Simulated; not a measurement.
Molecular dynamics of FH₇OSi₂

Input:

```yaml
crystal:
  periodic: [false, false, false]
  atoms:
    - { symbol: Si, position_ang: [-0.366118, -0.299785, -0.663579] }
    - { symbol: F, position_ang: [1.115327, 1.087923, -0.695543] }
    - { symbol: H, position_ang: [0.097104, -0.69669, -2.01139] }
    - { symbol: H, position_ang: [-1.761891, -0.865654, -0.615432] }
    - { symbol: Si, position_ang: [0.725192, -0.959264, 1.291583] }
    - { symbol: H, position_ang: [-0.003267, 1.745881, -0.681292] }
    - { symbol: O, position_ang: [-1.028986, 1.457244, -0.56548] }
    - { symbol: H, position_ang: [0.570353, 0.152255, 2.267494] }
    - { symbol: H, position_ang: [0.127236, -2.188619, 1.881286] }
    - { symbol: H, position_ang: [2.166866, -1.189591, 1.031272] }
    - { symbol: H, position_ang: [-1.641715, 1.756299, -1.238822] }
basis:
  gaussian: { orbitals: cc-pVDZ }
hamiltonian:
  xc: { name: BHLYP }
  dispersion: d4
md:
  timestep: 0.5
  n_steps: 200
  ensemble: nve
  temperature: 300.0
  initial_velocities: maxwell_boltzmann
  seed: 9214
```

Run as:

```bash
$ dft run input.yaml --threads 2 --pin off --max-ram 3072MiB --backend cpu --events-out ev --progress --plain --runs-dir out
```

It starts at the highest image of a converged band, a first-order saddle point between two minima.

Output, in part (step lines, the closing report, with atoms numbered from 0):

```
md step     0: t =     0.00 fs  T =   300.0 K  F+E_penalty+E_count = -20631.30540111 eV  E_kin = 0.349002 eV  conserved = -20630.95639911 eV  (24 SCF iters)
md step     1: t =     0.50 fs  T =   296.0 K  F+E_penalty+E_count = -20631.30070475 eV  E_kin = 0.344382 eV  conserved = -20630.95632300 eV  (32 SCF iters)
md step     2: t =     1.00 fs  T =   284.7 K  F+E_penalty+E_count = -20631.28741321 eV  E_kin = 0.331244 eV  conserved = -20630.95616904 eV  (31 SCF iters)
md step     3: t =     1.50 fs  T =   268.1 K  F+E_penalty+E_count = -20631.26785218 eV  E_kin = 0.311873 eV  conserved = -20630.95597927 eV  (32 SCF iters)
md step     4: t =     2.00 fs  T =   248.5 K  F+E_penalty+E_count = -20631.24494273 eV  E_kin = 0.289145 eV  conserved = -20630.95579806 eV  (31 SCF iters)
md step     5: t =     2.50 fs  T =   228.5 K  F+E_penalty+E_count = -20631.22150378 eV  E_kin = 0.265845 eV  conserved = -20630.95565884 eV  (31 SCF iters)
md step     6: t =     3.00 fs  T =   209.9 K  F+E_penalty+E_count = -20631.19973534 eV  E_kin = 0.244161 eV  conserved = -20630.95557451 eV  (32 SCF iters)
md step     7: t =     3.50 fs  T =   193.8 K  F+E_penalty+E_count = -20631.18100242 eV  E_kin = 0.225460 eV  conserved = -20630.95554217 eV  (32 SCF iters)
[... lines left out ...]
Total energy: -20631.64002857 eV, -758.1987864222 hartree
Atom 0 at    -0.976586    -0.660530    -0.582385 Å, force     1.012598     0.392942     0.263386 eV/Å
Atom 1 at     2.140982     1.945757    -0.641126 Å, force     0.636411    -0.067288     0.465212 eV/Å
Atom 2 at    -0.430006    -1.076052    -1.913196 Å, force    -0.206052    -0.029784     0.225573 eV/Å
Atom 3 at    -2.324676    -1.211771    -0.372199 Å, force    -0.118361    -0.241653     0.101579 eV/Å
Atom 4 at     0.627504    -0.917645     1.174325 Å, force     0.462791     0.049282     0.498848 eV/Å
Atom 5 at     1.342892     1.916224    -1.061055 Å, force    -0.897023    -0.091272    -0.466730 eV/Å
Atom 6 at    -1.075300     1.013312    -0.629110 Å, force    -0.085070     0.590116    -0.817814 eV/Å
Atom 7 at     0.796115     0.495375     1.755552 Å, force    -0.014415    -0.671583    -0.421435 eV/Å
Atom 8 at     0.147435    -1.749968     2.313390 Å, force    -0.159142    -0.022209    -0.062250 eV/Å
Atom 9 at     1.990769    -1.518194     0.844682 Å, force    -0.620117     0.422201    -0.133584 eV/Å
Atom 10 at    -0.833169     1.627762     0.055059 Å, force    -0.011620    -0.330752     0.347215 eV/Å
Dipole moment:    -0.307520    -0.072775    -0.008230 e Å
```

The steps, from the saved trajectory:

| time (fs) | T (K) | potential energy less start (eV) | conserved less start (meV/atom) |
| --- | --- | --- | --- |
| 0 | 300 | 0.000 | 0.00 |
| 3 | 210 | 0.106 | 0.07 |
| 6 | 152 | 0.173 | 0.05 |
| 9 | 86 | 0.250 | 0.06 |
| 12 | 71 | 0.268 | 0.08 |
| 15 | 167 | 0.155 | 0.03 |
| 18 | 178 | 0.143 | 0.07 |
| 21 | 217 | 0.097 | 0.04 |
| 24 | 237 | 0.073 | 0.06 |
| 27 | 306 | -0.006 | 0.06 |
| 30 | 403 | -0.119 | 0.06 |
| 33 | 555 | -0.297 | -0.04 |
| 36 | 585 | -0.331 | 0.09 |
| 39 | 669 | -0.430 | -0.07 |
| 42 | 746 | -0.520 | -0.14 |
| 45 | 754 | -0.527 | 0.09 |
| 48 | 788 | -0.567 | 0.07 |
| 51 | 872 | -0.666 | -0.11 |
| 54 | 829 | -0.615 | 0.03 |
| 57 | 800 | -0.579 | 0.20 |
| 60 | 843 | -0.632 | 0.01 |
| 63 | 841 | -0.630 | -0.06 |
| 66 | 792 | -0.572 | 0.09 |
| 69 | 752 | -0.524 | 0.10 |
| 72 | 802 | -0.586 | -0.14 |
| 75 | 774 | -0.552 | -0.08 |
| 78 | 700 | -0.464 | 0.13 |
| 81 | 741 | -0.514 | -0.12 |
| 84 | 710 | -0.479 | -0.16 |
| 87 | 610 | -0.359 | 0.09 |
| 90 | 571 | -0.314 | 0.13 |
| 93 | 578 | -0.323 | -0.04 |
| 96 | 570 | -0.315 | -0.05 |
| 99 | 524 | -0.259 | 0.13 |

The run went to its last step. The conserved energy stayed within 0.22 meV per atom of its start (net change -0.17 meV per atom), so the integration is sound. The kinetic energy rose, since the run started high on the potential surface and went downhill. It ends in pieces (FH + H6OSi2), so much of that is their flight and rotation, not heat. A run of 0.1 ps of so small a system gives no equilibrium averages. The orbitals stay closed-shell, which can raise the energy where a bond breaks towards radicals; this wasn't checked here.

Between its relaxed ends the band would form Si1–O7, F2–H6 and break Si1–F2, H6–O7. These pairs go: Si1–O7 1.88 → 1.68 Å, F2–H6 1.30 → 0.90 Å, Si1–F2 2.03 → 4.06 Å, H6–O7 1.07 → 2.62 Å. In the last frame they stand as after the step (other bonds may differ from the relaxed reactants and products). It ends as FH + H6OSi2. Pairs count as bonded within 1.25 times the sum of covalent radii (0.12 Å more for H–H).

Last frame:

```xyz
11
Properties=species:S:1:pos:R:3
Si -0.977 -0.660 -0.582
F 2.141 1.946 -0.641
H -0.430 -1.076 -1.913
H -2.325 -1.212 -0.372
Si 0.627 -0.918 1.174
H 1.343 1.916 -1.061
O -1.075 1.013 -0.629
H 0.796 0.495 1.756
H 0.147 -1.750 2.313
H 1.991 -1.518 0.845
H -0.833 1.628 0.055
```

Run time: 3.8 min on 2 threads of AMD EPYC 9R45 96-Core Processor (Zen 5), on a shared host, peak memory 0.23 GiB.
